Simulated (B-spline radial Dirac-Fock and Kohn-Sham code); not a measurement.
# Auger parameter of polonium: the K level and its strongest K-LL line

These are calculated numbers from a B-spline atomic structure program; the model is multi-electron Dirac-Fock with separately optimised hole states, Breit and Lamb-shift corrections added in first order. The modified Auger parameter α′ is the binding energy plus the kinetic energy of the Auger electron; it does not depend on the energy zero. For free ions it tends to fall with charge, since less charge screens the final holes.

```
species           configuration  binding 1s (eV)  Auger line  kinetic (eV)   α′ (eV)
     Po  [Xe] 4f14 5d10 6s2 6p4          93102.1    L2L3 J=2       62738.9  155841.0
     Po  [Xe] 4f14 5d10 6s1 6p5          93104.1    L2L3 J=2       62737.0  155841.1
    Po⁺  [Xe] 4f14 5d10 6s2 6p3          93111.7    L2L3 J=2       62728.1  155839.8
   Po²⁺  [Xe] 4f14 5d10 6s2 6p2          93122.3    L2L3 J=2       62716.3  155838.6
   Po³⁺  [Xe] 4f14 5d10 6s2 6p1          93133.9    L2L3 J=2       62703.8  155837.7
   Po⁴⁺      [Xe] 4f14 5d10 6s2          93146.4    L2L3 J=2       62690.6  155837.0
   Po⁵⁺      [Xe] 4f14 5d10 6s1          93161.2    L2L3 J=2       62675.1  155836.2
   Po⁶⁺          [Xe] 4f14 5d10          93176.8    L2L3 J=2       62659.0  155835.8
   Po⁷⁺           [Xe] 4f14 5d9          93199.5    L2L3 J=2       62634.8  155834.3
```

Of two of the runs behind this, the shorter took 70 s of wall time and the longer 96 s, on one thread of Arm Neoverse N1 or Intel Xeon Platinum 8259CL (Skylake/Cascade Lake). The hosts were shared with other jobs, which can slow a run.
